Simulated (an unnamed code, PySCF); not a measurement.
Breaking the O2–H3 bond in HKO (SMILES [OH][K]) (multiplicity 1 held, fragments rigid). Energies count from the point at 0.957 Å.
Geometry at that point (charge 0, multiplicity 1):
```xyz
3

K      0.00000     0.00000    -0.74843
O      0.00000     0.00000     1.47363
H      0.00000     0.00000     2.43102
```

Restricted levels (R-, RO-) in cc, def2 and unpolarised 6-31G sets keep to the state of the molecule at rest. Unrestricted levels (U-) break spin symmetry where that is lower. Left out are points that failed, MP2 points that dive below the minimum, coupled-cluster points behind a jump of the amplitudes or a sharp parting from full CI or MRCI, small-basis points behind a change of solution, and semi-empirical points at long bonds. Of the coupled-cluster curves, these end over 12 kcal/mol above U-CCSD(T), on another limit or by the restricted method's failure: R-CCSD/def2-TZVPPD. Levels need not reach the same state.

Frozen-core correlation. Rows in 6-31G* carry no dispersion term and start afresh at each structure (6-31G* with six Cartesian d functions); the Pople sets are all-electron and without relativity.

Codes used: unnamed code (Gaussian orbitals); PySCF for 6-31G* rows. Values without a source in brackets are computed.

Energies in kcal/mol.

| R (Å) | R-HF/6-31G* | U-PBE/def2-TZVPPD | R-BP86/6-31G* | R-CCSD/def2-TZVPPD | U-CCSD/def2-TZVPPD |
|---|---|---|---|---|---|
| 0.766 | 34.1 | 38.0 | 40.5 | 35.4 | 35.4 |
| 0.862 | 5.6 | 7.9 | 8.9 | 6.5 | 6.5 |
| 0.957 | 0.0 | 0.0 | 0.0 | 0.0 | 0.0 |
| 1.053 | 6.2 | 3.7 | 2.8 | 5.0 | 5.0 |
| 1.149 | 18.2 | 13.3 | 11.3 | 15.7 | 15.7 |
| 1.292 | 40.0 | 31.8 | 28.3 | 35.7 | 35.7 |
| 1.436 | 62.2 | 51.2 | 46.2 | 55.8 | 56.2 |
| 1.675 | 95.2 | 80.1 | 73.0 | 84.2 | 85.7 |
| 1.915 | 122.2 | 102.1 | 94.6 | 105.0 | 105.2 |
| 2.202 | 147.6 | 114.5 | 114.0 | 121.4 | 115.6 |
| 2.585 | left out | 120.4 | left out | 133.4 | 119.5 |
| 3.064 | left out | 122.5 | left out | 139.9 | 120.8 |

Doubts at one or more of the structures used: a restricted determinant that unrestricted orbitals would lower (R-HF/6-31G*, R-BP86/6-31G*, R-CCSD/def2-TZVPPD); a spin-contaminated determinant (U-PBE/def2-TZVPPD, U-CCSD/def2-TZVPPD); T1 above 0.05 (R-CCSD/def2-TZVPPD, U-CCSD/def2-TZVPPD); other coupled-cluster roots lie near (R-CCSD/def2-TZVPPD).

The unnamed code is a first-principles code.
